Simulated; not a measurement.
Species: neutral protactinium. Configuration: [Rn] 5f1 6d3 7s1 (not the ground configuration). Calculated with a radial shooting solver on a logarithmic mesh with Libxc functionals: scalar-relativistic Kohn-Sham, PBEsol, spin-polarised, spherical densities, finite nucleus; open shells are filled with parallel spins first (spin-orbit coupling, left out, can overturn this in heavy ions); Fermi nuclear charge, rms radius 5.6995 fm.

Unscreened Slater integrals over Kohn-Sham orbitals (cm^-1). They are taken over the spin-up orbitals.

integral    value
F0(6d,6d)   63817
F2(6d,6d)   32883
F4(6d,6d)   21557
F0(6d,5f)   79190
F2(6d,5f)   26922
F4(6d,5f)   14700
G1(6d,5f)   18660
G3(6d,5f)   13105
G5(6d,5f)  9637.0
F0(6d,7s)   54937
G2(6d,7s)   21726
F0(6d,6p)   77046
F2(6d,6p)   34161
G1(6d,6p)   35367
G3(6d,6p)   22060
F0(5f,5f)  132740
F2(5f,5f)   64495
F4(5f,5f)   41521
F6(5f,5f)   30260
F0(5f,7s)   62630
G3(5f,7s)  4870.2
F0(5f,6p)  115680
F2(5f,6p)   53919
G2(5f,6p)   39836
G4(5f,6p)   28669
F0(7s,7s)   50049
F0(7s,6p)   61415
G1(7s,6p)  5965.5
F0(6p,6p)  107060
F2(6p,6p)   58394

Derived for the open shells (J is the average intra-shell exchange parameter used in DFT+U). 5f: F4/F2 = 0.644, F6/F2 = 0.469, J = (286 F2 + 195 F4 + 250 F6)/6435 = 5300 cm^-1. 6d: Racah B = F2/49 - 5 F4/441 = 426.7 cm^-1, C = 35 F4/441 = 1711 cm^-1, C/B = 4.01, F4/F2 = 0.656, J = (F2 + F4)/14 = 3889 cm^-1.

Cost: the run behind this took 0.31 s of wall time on one thread (processor not recorded).
